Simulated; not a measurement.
Reaction (redistribution): `CC[Si](N)(O)F` + `Cl[SiH]1CN1` → `CC[Si](N)(O)Cl` + `F[SiH]1CN1`

Isolated molecules relaxed with PBE0-D4/def2-TZVP; ΔE leaves out vibrations. CBS: MP2 limit from def2 TZ/QZ plus the TZ coupled-cluster correction, frozen cores. Functionals use def2-TZVPP. B3LYP here is the variant with VWN-RPA as its local correlation; programs differ in this. Each species was taken in one conformer, which may not be the lowest.

| level | ΔE (kJ/mol) | difference from CCSD(T)/CBS |
| --- | --- | --- |
| PBE-D4 | 8.6 | -0.9 |
| PBE0-D4 | 8.9 | -0.6 |
| B3LYP-D4 | 8.2 | -1.3 |
| ωB97M-V | 7.9 | -1.6 |
| PBE | 10.3 | 0.8 |
| PBE0 | 10.5 | 1.0 |
| B3LYP | 10.9 | 1.4 |
| SCS-MP2/def2-TZVPP | 9.0 | -0.5 |
| CCSD(T)/def2-TZVPP | 10.6 | 1.1 |
| SCS-MP2/def2-QZVPP | 8.5 | -1.0 |
| CCSD(T)/CBS | 9.5 | 0 |

Largest T1 diagnostic among the species: 0.012.

CCSD(T)/CBS has its own doubt, a few kJ/mol and more with outer-core shells, so smaller differences from it don't rank the levels.

Wall-clock times of runs on species here: PBE0-D4/def2-TZVP vibrational analysis (3 runs), 79 s to 2.4 min each. They ran on 2 threads of Arm Neoverse V2 or Intel Xeon Platinum 8259CL (where recorded), plus one NVIDIA H100 GPU for one of the runs. Some shared hosts and GPUs; development build.
